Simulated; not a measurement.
# Reading a saddle point

A first-order saddle point of SnH$_{6}$S, closed shell, PBE0-D4/def2-TZVP, with one imaginary mode of 1342i cm⁻¹:

Sn1  (-0.834, -0.311, -0.256)
H2  (0.586, -0.965, 0.992)
H3  (-0.551, -1.268, -1.628)
H4  (-1.885, -1.102, 0.860)
H5  (-1.527, 1.229, -0.508)
H6  (1.201, -0.327, 0.555)
S7  (1.661, 0.930, -0.490)
H8  (1.350, 1.813, 0.475)
(Å)

Basis: def2-TZVPP and def2-QZVPP; cores frozen in the correlated methods. Filled d shells of the heavier atoms are correlated. Core potentials replace the inner electrons of the atoms past krypton. The def2 sets are not built for correlating such inner shells, so the correlated values are less sure here. Extrapolation: Hartree–Fock as exp(−7.88 √X), correlation as X^−2.97.

**Question.** Which contacts change along the imaginary mode, and what lies on either side? (A judgement: the text doesn't fix the answer.)

**Answer.** Computed: The step is SnH₄ + H₂S → SnH₄S ([SH][SnH3]) + H₂, with the molecules in contact on both sides. Shortening one way: Sn1–S7, H2–H6; lengthening the same way: Sn1–H2, H6–S7.
```json
{"pair": "Sn1–S7", "one side (Å)": "3.86", "saddle (Å)": "2.80", "other side (Å)": "2.41"}
{"pair": "H2–H6", "one side (Å)": "3.26", "saddle (Å)": "0.99", "other side (Å)": "0.75"}
{"pair": "Sn1–H2", "one side (Å)": "1.70", "saddle (Å)": "2.00", "other side (Å)": "4.15"}
{"pair": "H6–S7", "one side (Å)": "1.34", "saddle (Å)": "1.70", "other side (Å)": "3.15"}
```

**Question.** Which side is lower, and how far does the saddle lie above each? (To be estimated.)

**Answer.** By the calculation: The side with Sn1–S7, H2–H6 short is lower by 9.33 kcal/mol; the saddle lies 52.13 kcal/mol above it and 42.81 kcal/mol above the other (CCSD(T) at an estimated basis limit (MP2 extrapolated from triple and quadruple zeta, plus CCSD(T) − MP2 in triple zeta); electronic energies).

The T1 diagnostic stays at or below 0.016.

Labels in which every atom is bracketed show which atoms are joined, not bond orders.

For scale, one of the runs: CCSD(T)/def2-TZVPP, 176 basis functions, launched by `dft run in.yaml --threads 2 --pin off --events-out ev --progress --plain --max-ram 4352MiB`. Hardware: 2 CPU threads of an Intel Xeon 6975P-C, shared host. Wall time 19 s; peak host memory 1.8 GiB.
